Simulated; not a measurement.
Reactions of H$_{9}$NOSi$_{3}$ (`[SiH3]N[SiH2]O[SiH3]`).

Calculated with an electronic-structure code (gas phase, PBE0-D4/def2-TZVP geometries, no zero-point term in ΔE). CBS: MP2 limit from def2 TZ/QZ plus the TZ coupled-cluster correction, frozen cores. This one scheme is used for every species. DFT in def2-TZVPP. For Br, Ge outer-core shells are correlated without core-valence functions, which leaves a few kJ/mol of doubt a bond. Scalar relativity is left out up to krypton. One conformer a species, not always the lowest.

```
                                                                                   reaction  CCSD(T)/CBS(def2) (kJ/mol)
              `[SiH3]N[SiH2]O[SiH3]` + `CC[SiH2]Br` → `CC[SiH2]O[SiH3]` + `[SiH3]N[SiH2]Br`                           ?
                              `[SiH3]N[SiH2]O[SiH3]` + `BN` → `BN[SiH3]` + `O[SiH2]N[SiH3]`                           ?
                               `[SiH3]N[SiH2]O[SiH3]` + HBr → `[SiH3]O[SiH2]Br` + `N[SiH3]`                         -26
                                  `[SiH3]N[SiH2]O[SiH3]` + H₂S → `[SiH3]N[SiH2]S` + silanol                           ?
                     `[SiH3]N[SiH2]O[SiH3]` + fluoromethane → `FC[SiH2]O[SiH3]` + `N[SiH3]`                          97
                            `[SiH3]N[SiH2]O[SiH3]` + `CCN` → `CCN[SiH3]` + `N[SiH2]O[SiH3]`                          11
`[SiH3]N[SiH2]O[SiH3]` + `O[SiH2]C(O)[SiH3]` → `O[SiH2][SiH2]O[SiH3]` + `OC([SiH3])N[SiH3]`                         142
 `[SiH3]N[SiH2]O[SiH3]` + `[SiH3][NH][GeH3]` → `[SiH3][N]([SiH3])[GeH3]` + `O[SiH2]N[SiH3]`                          44
           `[SiH3]N[SiH2]O[SiH3]` + `C[NH][GeH3]` → `C[N]([SiH3])[GeH3]` + `N[SiH2]O[SiH3]`                           0
            `[SiH3]N[SiH2]O[SiH3]` + `O[SiH](S)Cl` → `[SiH3]O[SiH](S)Cl` + `O[SiH2]N[SiH3]`                           3
```

Problem. Fill in the missing values. (Estimate.)

Solution. Computed: `[SiH3]N[SiH2]O[SiH3]` + `CC[SiH2]Br` → `CC[SiH2]O[SiH3]` + `[SiH3]N[SiH2]Br`: +9.5 kJ/mol; `[SiH3]N[SiH2]O[SiH3]` + `BN` → `BN[SiH3]` + `O[SiH2]N[SiH3]`: +67.4 kJ/mol; `[SiH3]N[SiH2]O[SiH3]` + H₂S → `[SiH3]N[SiH2]S` + silanol: +60.8 kJ/mol.

Largest T1 diagnostic: 0.012, for `BN`.

Wall-clock times of runs on species here (2 to 15 atoms): PBE0-D4/def2-TZVPP single point (27 runs), 0.25 to 20 s each on 2 to 4 threads, plus one NVIDIA H100 GPU for 2 of the runs; PBE0-D4/def2-TZVP vibrational analysis (19 runs), 2.9 s to 9.5 min each on 2 to 4 threads, plus one NVIDIA H100 GPU for one of the runs. They ran on various AMD EPYC, Arm Neoverse and Intel Xeon processors (where recorded). Some hosts and some GPUs were shared, and the program was a development build.
